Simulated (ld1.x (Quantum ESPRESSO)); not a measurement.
The numbers below are computed, except where a source is named.
# Hardness and transferability of assorted potentials

Generated with ld1.x 7.5 (TM, RRKJ, ultrasoft, PAW), atompaw 4.2 or ONCVPSP 4.0.1. The cutoff is in Ry: for ld1.x and atompaw files where the sum of valence levels is converged to 10 mRy in a Bessel basis, for ONCV files where the hardest occupied wave has 1 mHa per electron of residual kinetic energy. The error is the largest all-electron minus pseudo excitation energy over each file’s own test configurations (ionisations up to +4, promotions, holes and added fractions of an electron), all of which were solved. The labels leave out finer settings (local radius, basis sizes, second energies), which also bear on the numbers. Spin-polarised tests are not counted. The rows are a selection from randomly drawn settings: files with unsolved tests, undetermined cutoffs or missed reference levels are left out.

A true bound ghost makes a file unfit for plane-wave use even where its test errors are small: the radial tests pick states by their node count and pass the ghost by.

```tsv
element	potential	cutoff (Ry)	largest error (meV)	bound ghosts
O	ultrasoft, PBE, scalar-relativistic, rc 0.95/1.35 (sp), local smoothed, core correction no, reference 2s2 2p4	40	+419	none
Br	TM semilocal, PBE, scalar-relativistic, rc 1.25/1.55/1.05/1.60 (spdf), local f, core correction no, reference 3d10 4s2 4p4.5	260	-652	none
Zr	TM semilocal, PBE, scalar-relativistic, rc 2.65/3.35/2.75 (spd), local s, core correction no, reference 4d2 5s1 5p1	21	+133	none
In	RRKJ, BP86, scalar-relativistic, rc 2.15/2.75 (sp), local s, core correction no, reference 5s2 5p0.5	18	+135	none
Te	TM semilocal, PBEsol, scalar-relativistic, rc 1.80/1.75/0.90 (spd), local d, core correction no, reference 4d10 5s2 5p3	140	-250	none
Pt	RRKJ, PBE, fully relativistic, rc 2.05/1.55/2.10 (spd), local s, core correction no, reference 5p6 5d9 6s1 6p0	55	-485	none
Pu	TM semilocal, LDA (PZ), scalar-relativistic, rc 2.80/4.00/3.25/1.60 (spdf), local d, core correction no, reference 5f6 6d0 7s1.5 7p0.5	100	-235	none
```

(1) Fill in the row for Be: PAW, PBEsol, scalar-relativistic, rc 1.75/3.30 (sp), local smoothed, core correction yes, reference 2s1.75 2p0.25.

(2) Fill in the row for Cd: TM, PBE, scalar-relativistic, rc 2.25/3.10/1.30/2.80 (spdf), local s, core correction yes, reference 4d10 5s2 5p0.

Results:

(1) cutoff 6 Ry, largest error -5.3 meV, bound ghosts: s.

(2) cutoff 80 Ry, largest error -231 meV, bound ghosts: none.

Cost: 9 timed runs behind this needed 0.94 to 6.9 s of wall time each (median 2.4 s), on one thread (processor not recorded).
